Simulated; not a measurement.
Basis-set series for `[CH3][In-]([CH3])([Cl])[SeH2+]`. Charge 0, multiplicity 1. In: def2 effective core potential. The geometry is a stationary point of PBE0-D4/def2-TZVP. It is one conformer, not always the lowest.

| functional | basis | functions | energy (Eh) | HOMO (eV) | LUMO (eV) |
| --- | --- | --- | --- | --- | --- |
| PBE0-D4 | def2-SVP | 144 | -3131.93858 | -7.14 | -0.48 |
| PBE0-D4 | def2-QZVPP | 595 | -3132.56114 | -7.31 | -0.77 |
| ωB97M-V | def2-SVP | 144 | -3132.19311 | -9.30 | 1.50 |
| ωB97M-V | def2-QZVPP | 595 | -3132.81814 | -9.49 | 0.69 |

Task: Give the rows for def2-TZVPP. (Estimate.)

Result: The calculation gave: 
```json
{"functional": "PBE0-D4", "basis": "def2-TZVPP", "functions": "314", "energy (Eh)": "-3132.49044", "HOMO (eV)": "-7.29", "LUMO (eV)": "-0.71"}
{"functional": "ωB97M-V", "basis": "def2-TZVPP", "functions": "314", "energy (Eh)": "-3132.74949", "HOMO (eV)": "-9.47", "LUMO (eV)": "1.08"}
```

Positive LUMOs are unbound and depend on the basis. Scalar relativity is left out up to krypton.

Results of the Gaussian-basis code of the program.

Wall-clock times of runs on this molecule (13 atoms): PBE0-D4/def2-SVP single point, 2.6 s; B97M-V/def2-TZVPP single point, 20 s; wB97M-V/def2-TZVPP single point, 30 s; PBE0-D4/def2-TZVP vibrational analysis, 7.7 min. They ran on 4 threads of Arm Neoverse V1. The hosts were shared, and the program was a development build.
